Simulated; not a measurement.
Neutral livermorium, configuration [Rn] 5f14 6d10 7s2 7p4 (a chosen configuration; the ground configuration is not known). Method: Dirac Kohn-Sham, PBE, spin-unpolarised, spherical densities, point nucleus; open shells fill j = l - 1/2 first; computed with a radial shooting solver on a logarithmic mesh with Libxc functionals.

Unscreened Slater integrals over Kohn-Sham orbitals (eV). Large and small components are both included.

F0(7p3/2,7p3/2): 7.1131
F2(7p3/2,7p3/2): 3.7598
F0(7p3/2,7p1/2): 8.2400
G2(7p3/2,7p1/2): 3.3804
F0(7p3/2,7s1/2): 8.6071
G1(7p3/2,7s1/2): 3.1457
F0(7p3/2,6d5/2): 8.9490
F2(7p3/2,6d5/2): 2.6994
G1(7p3/2,6d5/2): 1.0105
G3(7p3/2,6d5/2): 0.83382
F0(7p1/2,7p1/2): 10.395
F0(7p1/2,7s1/2): 11.278
G1(7p1/2,7s1/2): 7.4807
F0(7p1/2,6d5/2): 12.249
G3(7p1/2,6d5/2): 2.8145
F0(7s1/2,7s1/2): 12.487
F0(7s1/2,6d5/2): 13.981
G2(7s1/2,6d5/2): 5.0281
F0(6d5/2,6d5/2): 16.805
F2(6d5/2,6d5/2): 9.0068
F4(6d5/2,6d5/2): 6.0893

The run behind this took 0.21 s of wall time on one thread (processor not recorded).
